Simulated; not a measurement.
The numbers below are computed, except where a source is named.
All-electron atom: Cl V in [Ne] 3s1 3p1 4f1 (not the ground configuration). Code: a radial shooting solver on a logarithmic mesh with Libxc functionals. Model: Dirac Kohn-Sham, BLYP, spin-unpolarised, spherical densities, point nucleus; open shells are shared between the two j in proportion to 2j + 1.

Unscreened Slater integrals over Kohn-Sham orbitals (hartree). Large and small components are both included.

F0(4f7/2,4f7/2): 0.26843
F2(4f7/2,4f7/2): 0.14633
F4(4f7/2,4f7/2): 0.096652
F6(4f7/2,4f7/2): 0.071120
F0(4f7/2,4f5/2): 0.26844
F2(4f7/2,4f5/2): 0.14633
F4(4f7/2,4f5/2): 0.096654
G2(4f7/2,4f5/2): 0.14632
G4(4f7/2,4f5/2): 0.096646
G6(4f7/2,4f5/2): 0.071116
F0(4f7/2,3p3/2): 0.33316
F2(4f7/2,3p3/2): 0.10088
G2(4f7/2,3p3/2): 0.057747
G4(4f7/2,3p3/2): 0.038111
F0(4f7/2,3p1/2): 0.33323
G4(4f7/2,3p1/2): 0.037810
F0(4f5/2,4f5/2): 0.26845
F2(4f5/2,4f5/2): 0.14633
F4(4f5/2,4f5/2): 0.096656
F0(4f5/2,3p3/2): 0.33319
F2(4f5/2,3p3/2): 0.10090
G2(4f5/2,3p3/2): 0.057755
G4(4f5/2,3p3/2): 0.038116
F0(4f5/2,3p1/2): 0.33326
G2(4f5/2,3p1/2): 0.057319
F0(3p3/2,3p3/2): 0.64556
F2(3p3/2,3p3/2): 0.32959
F0(3p3/2,3p1/2): 0.64660
G2(3p3/2,3p1/2): 0.33002
F0(3p1/2,3p1/2): 0.64765

Time and hardware: the calculation behind this took 0.07 s (wall time) on one thread (processor not recorded).
